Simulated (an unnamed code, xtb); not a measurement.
**Two structures of C5H11Al**

Structure X: `C=[CH][Al]([CH3])[CH2]C`, a singlet. Structure Y: a singlet given by its coordinates. Both are isolated molecules in the gas phase, relaxed with PBE-D3(BJ)/def2-SVP; the shapes shown needn't be the lowest conformers.

X (Å):

```yaml
atoms:
  - { symbol: C, position_ang: [3.1691, -2.0160, -2.1394] }
  - { symbol: C, position_ang: [1.8699, -1.8432, -1.7991] }
  - { symbol: C, position_ang: [2.7479, 0.2324, 0.7161] }
  - { symbol: C, position_ang: [-0.5812, -0.4836, 0.1659] }
  - { symbol: C, position_ang: [-1.5968, -1.2281, -0.7154] }
  - { symbol: Al, position_ang: [1.3321, -0.6997, -0.2930] }
  - { symbol: H, position_ang: [3.9889, -1.5244, -1.5820] }
  - { symbol: H, position_ang: [3.4952, -2.6514, -2.9852] }
  - { symbol: H, position_ang: [1.1288, -2.3821, -2.4234] }
  - { symbol: H, position_ang: [3.6166, -0.4267, 0.9285] }
  - { symbol: H, position_ang: [3.1457, 1.0894, 0.1285] }
  - { symbol: H, position_ang: [2.3901, 0.6423, 1.6830] }
  - { symbol: H, position_ang: [-0.8003, 0.6104, 0.1745] }
  - { symbol: H, position_ang: [-0.7009, -0.7816, 1.2345] }
  - { symbol: H, position_ang: [-2.6484, -1.0600, -0.3971] }
  - { symbol: H, position_ang: [-1.4287, -2.3257, -0.7018] }
  - { symbol: H, position_ang: [-1.5292, -0.9146, -1.7786] }
```

Y (Å):

```xyz
17

C    -1.1454   -0.3256    0.3489
C    -0.5671    0.6310   -0.6058
C     0.7743    0.7631   -0.9058
C     1.3577    1.8675   -1.7379
C     1.6392   -0.0278    2.3002
Al    0.0348    0.8292    1.5346
H    -0.7134   -1.3440    0.3350
H    -2.2445   -0.3242    0.4144
H    -1.2223    1.4645   -0.9274
H     1.4579   -0.0643   -0.6346
H     2.2452    2.3239   -1.2514
H     1.7033    1.4884   -2.7249
H     0.6185    2.6721   -1.9243
H    -0.4780    2.2832    1.9625
H     1.4653   -0.2524    3.3748
H     2.5263    0.6375    2.2515
H     1.8988   -0.9847    1.8031
```

Close contacts (Å): C1–C2 1.47, C1–Al6 2.03, C2–C3 1.38, C2–Al6 2.23, C3–C4 1.50, C3–Al6 2.55, C5–Al6 1.97, C1–H7 1.11, C1–H8 1.10, C2–H9 1.11, C3–H10 1.11, C4–H11 1.11, C4–H12 1.11, C4–H13 1.11, C5–H15 1.11, C5–H16 1.11, C5–H17 1.11, Al6–H14 1.60.

Problem. Estimate which is lower in electronic energy at CCSD(T)/def2-SVP + ΔMP2/def2-TZVPP, and by roughly how much.

Solution. Not settled: CCSD(T)/def2-SVP + ΔMP2/def2-TZVPP gives E(Y) − E(X) = +0.057 eV, but this leans on the basis-set step: CCSD(T) alone gives +0.010 eV.

The same difference at several levels:

```
                             level             geometry  E(Y) − E(X) (eV)  departure from the last row (eV)  job, with rough time for the two
               PBE-D3(BJ)/def2-SVP  PBE-D3(BJ)/def2-SVP              −0.196                            −0.253             optimisation, 5.4 min
                       HF/def2-SVP  PBE-D3(BJ)/def2-SVP              +0.258                            +0.201           part of the CCSD(T) run
                      MP2/def2-SVP  PBE-D3(BJ)/def2-SVP              −0.067                            −0.124           part of the CCSD(T) run
                  CCSD(T)/def2-SVP  PBE-D3(BJ)/def2-SVP              +0.010                            −0.047                      single point
CCSD(T)/def2-SVP + ΔMP2/def2-TZVPP  PBE-D3(BJ)/def2-SVP              +0.057                                               single point, 3.6 min
```

PBE-D3(BJ)/def2-SVP, MP2/def2-SVP put the two in the other order. CCSD(T)/def2-SVP finds them nearly level. The largest departure from CCSD(T)/def2-SVP + ΔMP2/def2-TZVPP is that of PBE-D3(BJ)/def2-SVP, 0.253 eV. Levels run at GFN2-xTB geometries aren't shown. The last row adds to CCSD(T) the change of the MP2 difference between the two basis sets, here +0.047 eV.

With thermal terms from frequencies at re-optimised GFN2-xTB minima (ideal gas, soft modes damped towards free rotors, one conformer each, 298.15 K, 1 atm): the zero-point term adds −0.065 eV; ΔH is −0.018 and ΔG +0.006 eV.

The correlated steps freeze 10 core orbitals. Programs: unnamed code, xtb 6.7.1; the last row on 2 threads of AMD EPYC (Zen 3) on a shared host.
